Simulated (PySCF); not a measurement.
Members of one series of related molecules.

All values: CAM-B3LYP/def2-SVPD (PySCF) at GFN2-xTB geometries, gas phase, one conformer each. Core orbitals are frozen in the response; Δα² is half the sum of the squared differences of the principal polarisabilities.

Problem. Rank by dipole moment, lowest first.
A. `[CH2:1]=[CH:2][C@H:3]([O:4][CH3:5])[CH:6]([F:7])[F:8]` with C1–C2–C3–O4 0°, C2–C3–O4–C5 160°, C2–C3–C6–F7 -163°
B. `[CH2:1]=[C:2]1[C@@H:3]([F:4])[O:5][C@@H:6]1[CH:7]([F:8])[F:9]` with O5–C6–C7–F8 -70°
C. `[CH2:1]=[CH:2][C:3]([O:4][CH2:5][F:6])=[C:7]([F:8])[F:9]` with C1–C2–C3–O4 1°, C2–C3–O4–C5 -172°, C3–O4–C5–F6 65°
D. `[CH2:1]=[CH:2][C@H:3]([O:4][CH2:5][F:6])[CH:7]([F:8])[F:9]` with C1–C2–C3–O4 -133°, C2–C3–O4–C5 69°, C3–O4–C5–F6 -73°, C2–C3–C7–F8 -79°

Solution. B (1.09 D), A (1.41 D), C (1.94 D), D (2.54 D).

Problem. Rank by polarisability anisotropy Δα, lowest first.
A. `[F:1][CH:2]([F:3])[C@@H:4]1[CH:5]=[CH:6][C@@H:7]([F:8])[O:9]1` with F1–C2–C4–C5 -76°
B. `[CH2:1]=[CH:2][C@H:3]([O:4][CH2:5][F:6])[CH:7]([F:8])[F:9]` with C1–C2–C3–O4 -133°, C2–C3–O4–C5 69°, C3–O4–C5–F6 -73°, C2–C3–C7–F8 -79°
C. `[CH2:1]=[C:2]1[C@@H:3]([F:4])[O:5][C@@H:6]1[CH:7]([F:8])[F:9]` with O5–C6–C7–F8 -70°
D. `[CH2:1]=[CH:2][C@H:3]([O:4][CH3:5])[CH:6]([F:7])[F:8]` with C1–C2–C3–O4 0°, C2–C3–O4–C5 160°, C2–C3–C6–F7 -163°
E. `[CH2:1]=[CH:2][C:3]([O:4][CH2:5][F:6])=[C:7]([F:8])[F:9]` with C1–C2–C3–O4 1°, C2–C3–O4–C5 -172°, C3–O4–C5–F6 65°

Solution. B (2.26 Å³), C (2.65 Å³), D (2.96 Å³), A (3.28 Å³), E (6.24 Å³).

All values together:

```json
{"SMILES": "C=C[C@H](OCF)C(F)F", "change": "parent", "formula": "C5H7F3O", "μ (D)": "2.54", "HOMO (eV)": "-9.44", "LUMO (eV)": "0.84", "α (Å³)": "10.06", "Δα (Å³)": "2.26", "electrons": "72", "α per electron (Å³)": "0.140"}
{"SMILES": "C=CC(OCF)=C(F)F", "change": "C-C bond made double", "formula": "C5H5F3O", "μ (D)": "1.94", "HOMO (eV)": "-8.12", "LUMO (eV)": "0.15", "α (Å³)": "10.47", "Δα (Å³)": "6.24", "electrons": "70", "α per electron (Å³)": "0.150"}
{"SMILES": "C=C1[C@@H](F)O[C@@H]1C(F)F", "change": "ring closed by a new C-C bond", "formula": "C5H5F3O", "μ (D)": "1.09", "HOMO (eV)": "-9.85", "LUMO (eV)": "0.18", "α (Å³)": "9.41", "Δα (Å³)": "2.65", "electrons": "70", "α per electron (Å³)": "0.134"}
{"SMILES": "C=C[C@H](OC)C(F)F", "change": "terminal F group replaced by H", "formula": "C5H8F2O", "μ (D)": "1.41", "HOMO (eV)": "-9.17", "LUMO (eV)": "1.13", "α (Å³)": "10.00", "Δα (Å³)": "2.96", "electrons": "64", "α per electron (Å³)": "0.156"}
{"SMILES": "C=C[C@H](CF)OCF", "change": "terminal F group replaced by H", "formula": "C5H8F2O", "μ (D)": "1.87", "HOMO (eV)": "-9.36", "LUMO (eV)": "0.95", "α (Å³)": "10.05", "Δα (Å³)": "3.42", "electrons": "64", "α per electron (Å³)": "0.157"}
{"SMILES": "FC(F)[C@@H]1C=C[C@@H](F)O1", "change": "ring closed by a new C-C bond", "formula": "C5H5F3O", "μ (D)": "1.00", "HOMO (eV)": "-9.82", "LUMO (eV)": "0.37", "α (Å³)": "9.19", "Δα (Å³)": "3.28", "electrons": "70", "α per electron (Å³)": "0.131"}
```

Conformers: `[CH2:1]=[CH:2][C@H:3]([O:4][CH2:5][F:6])[CH:7]([F:8])[F:9]` with C1–C2–C3–O4 -133°, C2–C3–O4–C5 69°, C3–O4–C5–F6 -73°, C2–C3–C7–F8 -79°; `[CH2:1]=[CH:2][C:3]([O:4][CH2:5][F:6])=[C:7]([F:8])[F:9]` with C1–C2–C3–O4 1°, C2–C3–O4–C5 -172°, C3–O4–C5–F6 65°; `[CH2:1]=[C:2]1[C@@H:3]([F:4])[O:5][C@@H:6]1[CH:7]([F:8])[F:9]` with O5–C6–C7–F8 -70°; `[CH2:1]=[CH:2][C@H:3]([O:4][CH3:5])[CH:6]([F:7])[F:8]` with C1–C2–C3–O4 0°, C2–C3–O4–C5 160°, C2–C3–C6–F7 -163°; `[CH2:1]=[CH:2][C@H:3]([CH2:4][F:5])[O:6][CH2:7][F:8]` with C1–C2–C3–C4 -100°, C2–C3–C4–F5 66°, C2–C3–O6–C7 -155°, C3–O6–C7–F8 -75°; `[F:1][CH:2]([F:3])[C@@H:4]1[CH:5]=[CH:6][C@@H:7]([F:8])[O:9]1` with F1–C2–C4–C5 -76°.

Problem. Give the shifts from the parent, `C=C[C@H](OCF)C(F)F`.

Solution. 
```csv
SMILES,change in μ (D),change in HOMO (eV),change in LUMO (eV),change in mean α (Å³)
C=CC(OCF)=C(F)F,-0.60,+1.32,-0.69,+0.41
C=C1[C@@H](F)O[C@@H]1C(F)F,-1.45,-0.41,-0.66,-0.65
C=C[C@H](OC)C(F)F,-1.13,+0.27,+0.29,-0.06
C=C[C@H](CF)OCF,-0.67,+0.08,+0.11,-0.01
FC(F)[C@@H]1C=C[C@@H](F)O1,-1.54,-0.38,-0.47,-0.87
```

Cost: 6 timed runs behind this (TDDFT CAM-B3LYP/def2-SVPD; inputs of 14 to 16 atoms) took 64 s to 2.2 min of wall time each (median 1.8 min), on one thread of Arm Neoverse N1 or Arm Neoverse V2. The hosts were shared with other jobs, which can slow a run.
